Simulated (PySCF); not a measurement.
Magnetic susceptibility: `Cl[SiH2]C1=CC1`, C$_{3}$H$_{5}$ClSi

Cartesian coordinates in Å; atom numbers follow the order of the lines, from 1:
```xyz
10

Cl    3.824   -0.557    2.703
Si    3.158    0.016    0.829
C     1.324   -0.061    0.829
C     0.146    0.481    0.678
C     0.112   -0.944    1.082
H     3.715   -0.941   -0.165
H     3.632    1.400    0.556
H    -0.437    1.365    0.428
H    -0.154   -1.720    0.348
H    -0.140   -1.214    2.119
```

Method: PySCF, GIAO B3LYP/def2-SVPD magnetisability, rotational g tensor and spin-rotation constants, non-relativistic, gas phase. Geometry: PBE0-D3(BJ)/def2-SVP.

**Question.** How diamagnetic is it, and how anisotropic?

**Answer.** Isotropic -1020 × 10⁻³⁰ J/T², or -61.4 × 10⁻⁶ cm³/mol; principal values -1260, -942, -858 × 10⁻³⁰ J/T², anisotropy 367 × 10⁻³⁰ J/T² (root of half the summed squared differences of the principal values). The susceptibility is in cgs units.

**Question.** Split it along the inertial axes a, b, c into diamagnetic and paramagnetic parts about the centre of mass, with the quadrupole moment.

**Answer.** 
```tsv
axis	χ (10⁻⁶ cm³/mol)	diamagnetic (10⁻⁶ cm³/mol)	paramagnetic (10⁻⁶ cm³/mol)	summed x² of all electrons (Å²)	quadrupole Θ (D Å)
a	-56.1	-268.1	212.0	163.0	-0.06
b	-64.6	-777.6	713.1	42.9	+0.11
c	-63.7	-873.9	810.2	20.2	-0.05
```
Anisotropies 2χaa − χbb − χcc = +16.1 and 2χbb − χaa − χcc = -9.4 × 10⁻⁶ cm³/mol. Θ is traceless in Buckingham's convention.

**Question.** And the rotational g tensor?

**Answer.** 
```csv
axis,rotational constant (GHz),g,nuclear part,electronic part
a,7.0491,-0.0761,0.6260,-0.7021
b,1.6595,-0.0114,0.5446,-0.5559
c,1.4596,-0.0105,0.5451,-0.5556
```
Asymmetric top; isotopes 12C, 35Cl, 1H, 28Si; no vibrational averaging.

Timing: the PySCF run behind this (10 atoms in its input) needed 27 s of wall time on one thread of Arm Neoverse N1, with a peak memory of 0.71 GiB. The host was shared, so the time is rough.
